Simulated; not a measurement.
Values are calculated unless marked as measured or tabulated.
All-electron atom: Es45+ in [Kr] 4d10 4f8 (the NIST ground configuration). Level of theory: Dirac Kohn-Sham, exchange-only PBE, spin-unpolarised, spherical densities, finite nucleus; open shells fill j = l - 1/2 first; Fermi nuclear charge, rms radius 5.85 fm (estimated from 0.836 A^(1/3) + 0.57 fm) (a radial shooting solver on a logarithmic mesh with Libxc functionals).

Radial electron density D(r) = 4 pi r^2 rho(r):

```
   r/bohr * D(r) (the largest magnitude, 194, reaches the edge; | marks zero)
0.0007295 |      *
0.0008225 |       *
0.0009274 |        *
 0.001046 |         *
 0.001179 |           *
 0.001329 |             *
 0.001499 |               *
  0.00169 |                 *
 0.001905 |                   *
 0.002148 |                      *
 0.002422 |                        *
 0.002731 |                           *
 0.003079 |                              *
 0.003472 |                                 *
 0.003914 |                                    *
 0.004413 |                                      *
 0.004976 |                                        *
  0.00561 |                                          *
 0.006326 |                                            *
 0.007132 |                                            *
 0.008042 |                                            *
 0.009067 |                                            *
  0.01022 |                                           *
  0.01153 |                                         *
    0.013 |                                        *
  0.01465 |                                       *
  0.01652 |                                      *
  0.01863 |                                       *
    0.021 |                                         *
  0.02368 |                                            *
   0.0267 |                                               *
   0.0301 |                                                   *
  0.03394 |                                                     *
  0.03827 |                                                      *
  0.04315 |                                                     *
  0.04865 |                                                  *
  0.05485 |                                               *
  0.06185 |                                            *
  0.06973 |                                            *
  0.07862 |                                              *
  0.08864 |                                                 *
  0.09995 |                                                    *
   0.1127 |                                                    *
   0.1271 |                                                *
   0.1433 |                                         *
   0.1615 |                                  *
   0.1821 |                              *
   0.2053 |                             *
   0.2315 |                               *
    0.261 |                                 *
   0.2943 |                               *
   0.3318 |                         *
   0.3741 |                 *
   0.4218 |          *
   0.4756 |    *
   0.5363 | *
   0.6046 |*
   0.6817 *
   0.7686 *
   0.8667 *
   0.9771 *
```

D(r) has 4 maxima, at r = 0.00760, 0.0380, 0.106, 0.261 bohr, and minima at 0.0163, 0.0670, 0.196 bohr, inside which lie 2.11, 10.85, 30.36 electrons.

Time and hardware: the calculation behind this took 0.12 s of wall time on one thread (processor not recorded).
